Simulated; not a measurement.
Computed with an electronic-structure code on PBE0-D4/def2-TZVP structures; ΔE is electronic, products minus reactants. CCSD(T)/CBS is the MP2 limit (def2-TZVPP, def2-QZVPP) plus CCSD(T) − MP2 in def2-TZVPP, frozen cores. Functionals use def2-TZVPP. One conformer a species, not always the lowest.

`CB(Cl)B[SiH3]` + `CC(N)N` → `CC(N)N[SiH3]` + `BB(C)Cl`  (cleavage of the Si–B bond)

(1) Is it downhill or uphill in electronic energy at CCSD(T)/CBS, and by how much? (An estimate is asked.)

(2) What do these levels give: r2SCAN-D4, ωB97X-V, B2PLYP, MP2/def2-TZVPP, HF/CBS(def2), CCSD/CBS(def2)? (An estimate is asked.)

Largest T1 diagnostic among the species: 0.013.

## Answers

(1) The calculation gave: Downhill: ΔE = -11.7 kcal/mol.

(2) The calculation gave: r2SCAN-D4 -10.2, ωB97X-V -11.9, B2PLYP -12.5, MP2/def2-TZVPP -13.6, HF/CBS(def2) -15.7, CCSD/CBS(def2) -12.2 kcal/mol.

From PBE to PBE0 (25 % exact exchange), in def2-TZVPP and without D4, ΔE moves by −1.5 kcal/mol. In def2-TZVPP, CCSD(T) changes the Hartree–Fock value by +3.7 kcal/mol (the triples alone add +0.4 kcal/mol) and MP2 changes it by +1.8 kcal/mol.

Wall-clock times of runs on species here (9 to 15 atoms): PBE0-D4/def2-TZVPP single point (4 runs), 2.6 to 4 s each; CCSD(T)/def2-TZVPP single point (4 runs), 74 s to 18 min each. They ran on 2 to 4 threads of various Arm Neoverse and Intel Xeon processors. The hosts were shared, and the program was a development build.
